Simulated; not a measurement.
input.yaml

```yaml
crystal:
  periodic: [false, false, false]
  atoms:
    - { symbol: Al, position_ang: [-0.068423, 0.575777, -0.481893] }
    - { symbol: Cl, position_ang: [0.012258, 0.198166, 2.924798] }
    - { symbol: C, position_ang: [1.69506, 0.017837, -1.102554] }
    - { symbol: H, position_ang: [1.754328, -1.060552, -1.269245] }
    - { symbol: H, position_ang: [1.919847, 0.504146, -2.058168] }
    - { symbol: H, position_ang: [2.484538, 0.299592, -0.400739] }
    - { symbol: Cl, position_ang: [-1.815821, -0.409103, -1.149587] }
    - { symbol: H, position_ang: [-0.313638, 1.823553, 0.43084] }
    - { symbol: H, position_ang: [-0.243449, 1.290783, 2.220748] }
basis:
  gaussian: { orbitals: def2-SVP }
hamiltonian:
  xc: hf
relax:
  f_tol: 0.03
  max_steps: 50
```

Command:

```bash
$ dft run input.yaml --threads 1 --pin off --max-ram 2048MiB --backend cpu --events-out ev --progress --plain --runs-dir out
```

Hardware: 1 thread of Intel(R) Xeon(R) Platinum 8488C (Sapphire Rapids), with other jobs on the host.

**Question.** Roughly how long does this run take, and how much memory?

**Answer.** 48 s, with a peak of 0.19 GiB, for 28 ionic steps.
